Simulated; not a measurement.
Effect of the nuclear size on neutral bohrium, [Rn] 5f14 6d5 7s2. All-electron calculation, Dirac Kohn-Sham, relativistic LDA (MacDonald-Vosko exchange, VWN5 correlation), spin-unpolarised, spherical densities, finite nucleus; open shells are shared between the two j in proportion to 2j + 1; Fermi nuclear charge, rms radius 5.97 fm. Program: a radial shooting solver on a logarithmic mesh with Libxc functionals. The rms radius is varied about that value; shifts are against it.

rms radius (fm)  total energy shift (eV)  density at nucleus (e/bohr^3)  1s1/2 shift (meV)  2s1/2 shift (meV)  6s1/2 shift (meV)  6p1/2 shift (meV)  7s1/2 shift (meV)  6d5/2 shift (meV)  7p1/2 (empty) shift (meV)
5.155                               -406                      2.478e+07            -147000             -29500               -125              -9.42              -11.1               5.21                       1.16
5.5253                              -224                      2.341e+07             -81200             -16200              -69.0              -5.20              -6.09               2.87                      0.636
5.9733                                 0                      2.196e+07              0.000              0.000              0.000              0.000              0.000              0.000                      0.000
6.1824                               106                      2.135e+07              38300               7660               32.5               2.47               2.87              -1.35                     -0.299
7.1202                               587                      1.901e+07             213000              42500                180               13.8               15.9              -7.53                      -1.66

Slopes of the eigenvalues against <r^2> in GHz/fm^2, as finite differences over the two radii next to the reference (eigenvalue slopes, not the field-shift constants of lines): 1s1/2 3760000, 2s1/2 751000, 6s1/2 3190, 6p1/2 241, 7s1/2 281, 6d5/2 -133, 7p1/2 (empty) -29.4.

Timing: 5 timed runs behind this took 0.26 s of wall time each, on one thread (processor not recorded).
